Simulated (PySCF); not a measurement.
**Two-dimensional NMR puzzle**

Compound of formula C7H10. Correlations simulated from computed shifts and couplings:

HSQC (one-bond C–H):
```csv
δH,δC,"$^{1}J$(C,H) (Hz)"
5.86,148.8,163
5.38,123.2,165
5.37,123.2,169
3.19,58.4,133
```

COSY cross peaks (|J| ≥ 2 Hz):
```csv
δH,δH,abs. J (Hz),bonds
5.86,5.38,18.3,3
5.86,5.37,11.4,3
5.86,3.19,8.3,3
5.38,5.37,2.1,2
```

HMBC (two and three bonds, |J| ≥ 2.5 Hz):
```csv
δH,δC [abs. J in Hz]
5.86,"148.8 [3.4], 58.4 [4.6]"
5.38,58.4 [7.0]
5.37,58.4 [11.6]
3.19,"148.8 [6.0], 123.2 [6.3]"
```

PySCF 2.14.0 with density-fitted response routines calculation with shieldings: GIAO PBE0/pcSseg-1, PBE0-D3(BJ)/def2-SVP geometry and spin–spin couplings from B3LYP/pcJ-1 (without the spin–dipole term); isolated molecule, no relativistic terms, single conformer, fast rotation and ring inversion assumed for equivalent nuclei.

Shifts are taken against calculated references (same method and geometry level): $^{1}$H, $^{13}$C against TMS.

Exchangeable hydrogens are left out of these lists, and C,H couplings along chains are those of one rotamer, so weak HMBC peaks may be missing or extra.

Question: Assemble the structure.

Answer: SMILES C=CC(C=C)C=C.

Mapped SMILES: `[CH2:1]=[CH:2][CH:3]([CH:4]=[CH2:5])[CH:6]=[CH2:7]`. Each H is labelled by its parent atom. Ha(C1), Ha(C5), Ha(C7) are cis to C3; Hb(C1), Hb(C5), Hb(C7) are trans to C3.

1. δC 148.8 is C2/C4/C6, an alkene CH (δH 5.86).
2. δC 123.2 is C1/C5/C7, a terminal =CH2 carbon (δH 5.37, 5.38).
3. δC 58.4 is C3, an allylic sp3 CH (δH 3.19).
4. COSY links 5.86–5.38, 5.86–5.37, 5.86–3.19, 5.38–5.37.

The shifts were computed for this structure.

Unscaled 3J(H,H) at this level run about 10 % above measured values. Shifts are as computed. Against solution values, carbons near 30 ppm lie about +2 ppm off and those near 130 ppm about +5 ppm. Of 1211 compounds with measured shifts, 218 miss one by over three times the rms of a fit or turn the order of signals round; such compounds aren't used in these exercises. Couplings across =CH–CH2 type bonds come from one rotamer and its mirror image, and can be 1–2 Hz further off. Only one conformer was computed, so three-bond couplings in flexible chains and rings are approximate.

Wall times with 17 atoms in the input: PBE0/pcSseg-1 NMR shielding, 20 s; B3LYP/pcJ-1 indirect spin-spin coupling, 73 s. They ran on one thread (processor not recorded). The times give a sense of scale, and aren't a controlled comparison.
